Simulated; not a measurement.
The numbers below are computed, except where a source is named.
Problem. Spin polarisation of the 6s1 shell in Hg+. Start: [Xe] 4f14 5d10 6s(up 0.5, down 0.5); electrons of 6s are moved from spin down to spin up, other shells keep equal spins. Code: a radial shooting solver on a logarithmic mesh with Libxc functionals. Model: scalar-relativistic Kohn-Sham, r2SCAN, spin-polarised, spherical densities, finite nucleus; meta-GGA in the generalised Kohn-Sham scheme; Fermi nuclear charge, rms radius of each element as measured or else 0.836 A^(1/3) + 0.57 fm. Estimate the energy gained and the exchange splitting at a moment of 1 Bohr magnetons.

Solution. At moment 1 the spin-polarisation energy is -0.400 eV and the 6s exchange splitting 1.620 eV, that is 1.620 eV per Bohr magneton; E = -I m^2/4 would give I = 1.600 eV.

Timing: of two timed runs behind this, the shorter needed 0.18 s of wall time and the longer 0.2 s, on one thread (processor not recorded).
